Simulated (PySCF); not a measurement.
A PySCF script (with the pyscf-properties extension) for the NMR shieldings of SMILES C=CC1=C(CB(F)F)C1, C6H7BF2, on a GFN2-xTB geometry:

```python
import basis_set_exchange as bse
import numpy as np
from pyscf import gto, dft
from pyscf.prop import nmr

atoms = """
C    -3.009007    0.072556   -0.516957
C    -1.840407    0.656216   -0.252353
C    -0.699727   -0.059304    0.190813
C     0.559343   -0.122515    0.555450
C     1.886187    0.490489    0.779919
B     2.561853    0.554535   -0.653503
F     2.505779    1.624264   -1.419113
F     3.150725   -0.479128   -1.215960
C    -0.178022   -1.426436    0.556403
H    -3.858986    0.634253   -0.862327
H    -3.142017   -0.989373   -0.395249
H    -1.708886    1.724027   -0.379031
H     2.453888   -0.128194    1.475880
H     1.758969    1.487593    1.204034
H    -0.459640   -1.874448    1.503917
H     0.012350   -2.155590   -0.224286
"""
names = dict.fromkeys(["C", "B", "F", "H"], "pcSseg-1")
basis = {el: gto.basis.parse(bse.get_basis(n, elements=[el], fmt="nwchem")) for el, n in names.items()}
mol = gto.M(atom=atoms, basis=basis, charge=0, verbose=0)
mf = dft.RKS(mol, xc="PBE0")
mf.grids.level = 2
mf.grids.alignment = dft.numint.BLKSIZE   # the property module wants whole blocks of grid points
mf.conv_tol = 1e-9
mf.kernel()

calc = nmr.RKS(mf)   # GIAO
C = mf.mo_coeff
Co = C[:, mf.mo_occ > 0]
resp = mf.gen_response(singlet=True, hermi=2)
def vind(x):   # induced exchange potential for any number of trial vectors
    d = np.einsum("pi,xij,qj->xpq", C, 2 * x.reshape(-1, C.shape[1], Co.shape[1]), Co, optimize=True)
    return np.einsum("xpq,pi,qj->xij", resp(d - d.transpose(0, 2, 1)), C, Co, optimize=True).ravel()
mo1, _ = nmr.rhf.solve_mo1(calc, with_cphf=vind)
sigma = calc.kernel(mo1)
for i, s in enumerate(sigma):   # ppm
    print("%2d %-2s %9.2f" % (i, mol.atom_pure_symbol(i), np.trace(s) / 3))
```

Q: What are the results?

A: 
```
 0 C      56.19
 1 C      56.59
 2 C      65.84
 3 C      67.85
 4 C     169.97
 5 B      76.17
 6 F     242.97
 7 F     242.13
 8 C     176.29
 9 H      25.76
10 H      25.93
11 H      24.63
12 H      29.01
13 H      29.03
14 H      30.61
15 H      30.62
```

These numbers come from an equivalent density-fitted implementation of the same equations, which agrees with the script to about 0.01 ppm for H and up to a few tenths of a ppm for heavy atoms, so last digits may differ.

Size and cost of the density-fitted run: 188 basis functions, 52 s wall time on 1 thread of an Arm Neoverse N1, shared host; peak memory 0.98 GiB.
